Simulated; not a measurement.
All-electron atom: the mendelevium ion Md4+ in [Rn] 5f10.5 7p0.5 (fractional occupations, a model configuration). All-electron calculation, scalar-relativistic Kohn-Sham, PBE, spin-polarised, spherical densities, point nucleus; open shells are filled with parallel spins first (spin-orbit coupling, left out, can overturn this in heavy ions). Program: a radial shooting solver on a logarithmic mesh with Libxc functionals.

Local quantities along the radius. ELF = 1/(1 + alpha^2) is the electron localisation function; alpha = (tau - tau_W)/tau_unif compares the Pauli kinetic energy density with that of the uniform gas (summed over spins); -r V(r) is the screened charge that the Kohn-Sham potential of spin up presents (atomic units); 4 pi r^2 rho is in e/bohr; s = |grad rho|/(2 (3 pi^2)^(1/3) rho^(4/3)) is the reduced gradient. tau is taken from the large components.

r (bohr),ELF,alpha,-r V(r),4 pi r^2 rho,s
0.0007957,1.000,0.01664,100.5,28.79,1.081
0.001087,1.000,0.02012,100.2,41.26,0.9294
0.001497,0.999,0.02551,99.90,58.31,0.8175
0.002045,0.999,0.03395,99.47,79.17,0.7445
0.002816,0.998,0.04899,98.88,103.7,0.7022
0.003848,0.994,0.07688,98.11,127.5,0.6905
0.005256,0.982,0.1354,97.10,145.4,0.7065
0.007239,0.929,0.2767,95.75,151.1,0.7445
0.009889,0.729,0.6099,94.03,142.8,0.7668
0.01351,0.411,1.196,91.82,131.2,0.6690
0.01861,0.356,1.344,88.95,138.2,0.4062
0.02542,0.594,0.8264,85.49,173.1,0.2820
0.03472,0.749,0.5789,81.20,203.6,0.3598
0.04782,0.593,0.8292,75.85,186.7,0.4740
0.06533,0.349,1.367,69.67,161.8,0.3386
0.08997,0.591,0.8311,62.49,190.7,0.2048
0.1229,0.667,0.7066,54.67,186.8,0.3781
0.1679,0.330,1.425,46.26,132.3,0.3515
0.2312,0.604,0.8104,37.61,147.0,0.1734
0.3159,0.662,0.7153,29.56,121.5,0.4315
0.4316,0.296,1.541,22.42,60.42,0.4481
0.5943,0.608,0.8036,16.31,53.30,0.2697
0.8119,0.536,0.9295,11.41,37.63,0.4569
1.109,0.467,1.069,8.051,20.89,0.5111
1.528,0.551,0.9019,6.091,9.861,0.7837
2.087,0.250,1.734,5.080,2.572,1.594
2.874,0.033,5.399,4.662,0.4533,2.164
3.926,0.159,2.297,4.466,0.1542,2.628
5.364,0.044,4.661,4.411,0.02449,7.594
7.387,0.001,41.71,4.161,0.0006493,37.16

On this mesh the ELF has minima near r = 0.016, 0.065, 0.17, 0.43, 0.95, 2.9 bohr, which separate the shells, and maxima near 0.035 (0.75), 0.10 (0.69), 0.27 (0.71), 0.69 (0.63), 1.5 (0.55), 3.9 (0.16).

The run behind this needed 0.54 s of wall time on one thread of Arm Neoverse N1. The host was shared with other jobs, which can slow a run.
